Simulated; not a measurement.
Geometry optimisation, DFT PBE, scalar-relativistic, plane waves, PAW.

input.yaml

```yaml
crystal:
  lattice:
    - [5.727565, 0.0, 0.0]
    - [4.295674, 7.440325, 0.0]
    - [0.0, 0.0, 19.014806]
  atoms:
    - { symbol: Al, position: [0.0, 0.0, 0.0525906] }
    - { symbol: Al, position: [0.5, 0.0, 0.0525906] }
    - { symbol: Al, position: [0.0, 0.3333333, 0.0525906] }
    - { symbol: Al, position: [0.5, 0.3333333, 0.0525906] }
    - { symbol: Al, position: [0.0, 0.6666667, 0.0525906] }
    - { symbol: Al, position: [0.5, 0.6666667, 0.0525906] }
    - { symbol: Al, position: [0.1666667, 0.1111111, 0.1755615] }
    - { symbol: Al, position: [0.6666667, 0.1111111, 0.1755615] }
    - { symbol: Al, position: [0.1666667, 0.4444444, 0.1755615] }
    - { symbol: Al, position: [0.6666667, 0.4444444, 0.1755615] }
    - { symbol: Al, position: [0.1666667, 0.7777778, 0.1755615] }
    - { symbol: Al, position: [0.6666667, 0.7777778, 0.1755615] }
    - { symbol: Al, position: [-0.1666667, 0.2222222, 0.2985325] }
    - { symbol: Al, position: [0.3333333, 0.2222222, 0.2985325] }
    - { symbol: Al, position: [-0.1666667, 0.5555556, 0.2985325] }
    - { symbol: Al, position: [0.3333333, 0.5555556, 0.2985325] }
    - { symbol: Al, position: [-0.1666667, 0.8888889, 0.2985325] }
    - { symbol: Al, position: [0.3333333, 0.8888889, 0.2985325] }
    - { symbol: Al, position: [0.0, 0.0, 0.4215034] }
    - { symbol: Al, position: [0.5, 0.0, 0.4215034] }
    - { symbol: Al, position: [0.0, 0.3333333, 0.4215034] }
    - { symbol: Al, position: [0.5, 0.3333333, 0.4215034] }
    - { symbol: Al, position: [0.0, 0.6666667, 0.4215034] }
    - { symbol: Al, position: [0.5, 0.6666667, 0.4215034] }
    - { symbol: "N", position: [0.4990713, 0.3353283, 0.5251069] }
    - { symbol: O, position: [0.4990713, 0.3353283, 0.5871638] }
basis:
  ecutwfc: 420.0
kpoints:
  mp_grid: { grid: [4, 3, 1] }
hamiltonian:
  xc: pbe
scf:
  occupations: { method: gaussian, width: 0.1 }
  lower_state_search: "off"
relax:
  f_tol: 0.03
  max_steps: 60
  adjacent_minimum: "off"
  constraints: [{ sites: [0, 1, 2, 3, 4, 5] }]
output:
  write_density: true
  write_potential: true
  elf: true
  volumetric_format: npy
```

Run as:

```bash
$ dft run input.yaml --threads 2 --pin off --max-ram 5120MiB --backend cpu --events-out ev --progress --plain --runs-dir out
```

Problem. Where does it end, and by what steps?

Solution. It converged. Limits of this set-up: coarse k mesh, slab without dipole correction, odd electron count without spin. After 24 steps the energy has fallen by 0.980 eV; N25 moved furthest, 1.85 Å. Joined: Al19–N25, Al20–N25.

```
step  energy less start (eV)  largest force component (eV/Å)  accepted
   0                  0.0000                           1.380       yes
   1                 -0.0654                           1.070       yes
   2                 -0.1064                           0.350       yes
   3                 -0.1239                           0.305       yes
   4                 -0.1433                           0.459       yes
   5                 -0.1798                           0.458       yes
   6                 -0.2407                           0.434       yes
   7                 -0.3440                           0.591       yes
   8                 -0.4738                           1.194       yes
   9                 -0.6648                           1.346       yes
  10                 -0.7748                           0.592       yes
  11                 -0.7933                           0.138       yes
  12                 -0.8083                           0.102       yes
  13                 -0.8113                           0.059       yes
  14                 -0.8136                           0.105       yes
  15                 -0.8168                           0.491       yes
  16                 -0.8380                           0.197       yes
  17                 -0.8850                           0.515       yes
  18                 -0.9462                           0.685       yes
  19                 -0.9505                           0.364       yes
  20                 -0.9764                           0.074       yes
  21                 -0.9690                           0.096        no
  22                 -0.9797                           0.032       yes
  23                 -0.9804                           0.046       yes
  24                 -0.9802                           0.026       yes
```

```xyz
26
Lattice="5.7276 0.0000 0.0000 4.2957 7.4403 0.0000 0.0000 0.0000 19.0148" Properties=species:S:1:pos:R:3
Al 0.000 0.000 1.000
Al 2.864 0.000 1.000
Al 1.432 2.480 1.000
Al 4.296 2.480 1.000
Al 2.864 4.960 1.000
Al 5.728 4.960 1.000
Al 1.437 0.835 3.339
Al 4.291 0.829 3.378
Al 2.853 3.312 3.338
Al 5.716 3.303 3.345
Al 4.286 5.793 3.344
Al 7.175 5.796 3.354
Al -0.024 1.667 5.690
Al 2.879 1.656 5.677
Al 1.415 4.157 5.632
Al 4.282 4.149 5.616
Al 2.860 6.629 5.704
Al 5.716 6.613 5.635
Al 0.043 -0.015 8.034
Al 2.809 -0.022 8.052
Al 1.422 2.533 7.937
Al 4.307 2.560 8.026
Al 2.841 4.958 7.959
Al 5.739 4.951 7.990
N 4.297 0.862 9.114
O 4.264 0.882 10.409
```

Whether the end is a true minimum wasn't checked by a vibrational analysis.

The run took 7.8 min on 2 threads of Arm Neoverse V1, on a shared host, peak memory 1.2 GiB.
